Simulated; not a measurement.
Consider the isomerisation: `C=CN[CH2][GaH2]` → `C/N=[C](\C)[GaH2]`.

Gas-phase electronic energies from the program, PBE0-D4/def2-TZVP geometries. CBS: MP2 limit from def2 TZ/QZ plus the TZ coupled-cluster correction, frozen cores. Functionals use def2-TZVPP. For Ga outer-core shells are correlated without core-valence functions, which leaves a few kJ/mol of doubt a bond. Scalar relativity is left out up to krypton. Each species was taken in one conformer, which may not be the lowest.

```tsv
level	ΔE (eV)
PBE-D4	0.40
ωB97M-V	0.33
r2SCAN	0.43
PBE0	0.39
```

Task: What does CCSD(T)/CBS give? (An estimate is asked.)

Result: the program gave: +0.31 eV. The listed levels differ from it by 0.09, 0.02, 0.12, 0.08 eV.

Largest T1 diagnostic among the species: 0.015.

The D4 term adds +0.06 eV with B3LYP and +0.03 eV with PBE0; it sums over pairs of atoms, weighted by their polarisabilities, and B3LYP, whose exchange is more repulsive, gets the larger term. In def2-TZVPP, CCSD(T) changes the Hartree–Fock value by +0.28 eV (the triples alone add +0.05 eV) and MP2 changes it by +0.36 eV.

B3LYP here is the variant with VWN-RPA as its local correlation; programs differ in this.

CCSD(T)/CBS has its own doubt, a few kJ/mol and more with outer-core shells, so smaller differences from it don't rank the levels.

Wall-clock times of runs on species here (13 atoms): PBE0-D4/def2-TZVPP single point (2 runs), 3 to 3.1 s each; PBE0-D4/def2-TZVP relaxation (2 runs), 21 to 41 s each. They ran on one NVIDIA H100 GPU, with 2 threads of AMD EPYC 7R13. The hosts and some GPUs were shared, so the times are rough. The program was a development build.
